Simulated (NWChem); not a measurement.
System: CH5BF2O; SMILES of its parts CO.FBF

```xyz
10

B     -0.0470     0.8283     0.4680
H      0.3852     1.2131     1.5390
F      0.6703     1.1739    -0.6396
F     -1.3891     0.8327     0.2782
C     -0.0660    -1.6412    -0.5501
O      0.2719    -0.8516     0.5935
H      0.5371    -1.3471    -1.4206
H     -1.1231    -1.4373    -0.7526
H      0.0713    -2.7046    -0.3125
H      1.2032    -0.9593     0.8279
```
Atoms are numbered in this order, from 1.

Program: NWChem. Pople sets run with spherical d functions. Geometry: optimised at PBE0/def2-SVP. Core excitations by TDA in a window of 1s orbitals, non-relativistic and unshifted: absolute energies depend strongly on the exact-exchange share.

Estimate the computed values for B K edge, BHandHLYP/6-311G**. Quantities: first 1s excitation (eV); dipole oscillator strength of the first; first state with f > 0.002 (eV); dipole oscillator strength of that state.


```yaml
first 1s excitation (eV): 192.1
dipole_oscillator_strength_of_the_first: 0.0738
first state with f > 0.002 (eV): 192.1
dipole_oscillator_strength_of_that_state: 0.0738
```
